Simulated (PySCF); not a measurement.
Isomers of C8H12NP, one GFN2-xTB conformer each. Single-point energies are computed at PBE0/pcSseg-1 (PySCF, gas phase, no added dispersion term), electronic only.

Question: Rank them by PBE0/pcSseg-1 energy, lowest first (kcal/mol).
A. `[CH2:1]=[CH:2][CH2:3][n:4]1[cH:5][c:6]([CH3:7])[p:8][c:9]1[CH3:10]` with C1–C2–C3–N4 130°, C2–C3–N4–C5 93°
B. `[CH3:1][CH2:2][P:3]([CH3:4])[c:5]1[cH:6][cH:7][n:8][cH:9][cH:10]1` with C1–C2–P3–C4 -73°, C2–P3–C5–C6 164°
C. `[CH3:1][C:2]#[C:3][P:4]([CH2:5][CH3:6])[CH2:7][CH2:8][C:9]#[N:10]` with C3–P4–C5–C6 -73°, C3–P4–C7–C8 71°, P4–C7–C8–C9 -179°
D. `[CH:1]#[C:2][CH2:3][P:4]1(=[N:5][CH3:6])[CH2:7][CH:8]=[CH:9][CH2:10]1` with C2–C3–P4–N5 170°, C3–P4–C7–C8 97°, P4–C7–C8–C9 8°, C8–C9–C10–P4 -7°, C3–P4–C10–C9 -94°

Answer: B (0.0), A (14.4), C (44.2), D (73.6).

As drawn, the lowest has an aromatic ring, which the highest lacks; the highest has a C≡C bond and a C=C bond outside aromatic rings, which the lowest lacks. GFN2-xTB itself gives, in the same order: 0.0, 3.9, 51.1, 49.6. Both levels put the same isomer lowest; measured from each level's own lowest isomer, the values differ by up to 24.0 kcal/mol (C#CCP1(=NC)CC=CC1: 49.6 against 73.6).

Which frontier levels, dipoles and rotational constants go with these structures?

```
           SMILES  HOMO (eV, PBE0/pcSseg-1)  LUMO (eV)  dipole (D)       A, B, C (MHz)
   CCP(C)c1ccncc1                     -6.73      -0.89        2.76  2616, 678.5, 576.2
  C=CCn1cc(C)pc1C                     -5.92      -0.17        3.64  2114, 761.6, 607.9
   CC#CP(CC)CCC#N                     -6.87      -0.17        4.38  1281, 638.0, 459.1
C#CCP1(=NC)CC=CC1                     -5.88       0.37        2.32  1705, 979.1, 778.0
```

Cost: 4 timed runs behind this (PBE0/pcSseg-1 NMR shielding; inputs of 22 atoms) took 54 s to 1.9 min of wall time each, on one thread of various Arm Neoverse processors (where recorded). Some hosts were shared with other jobs, which can slow a run.
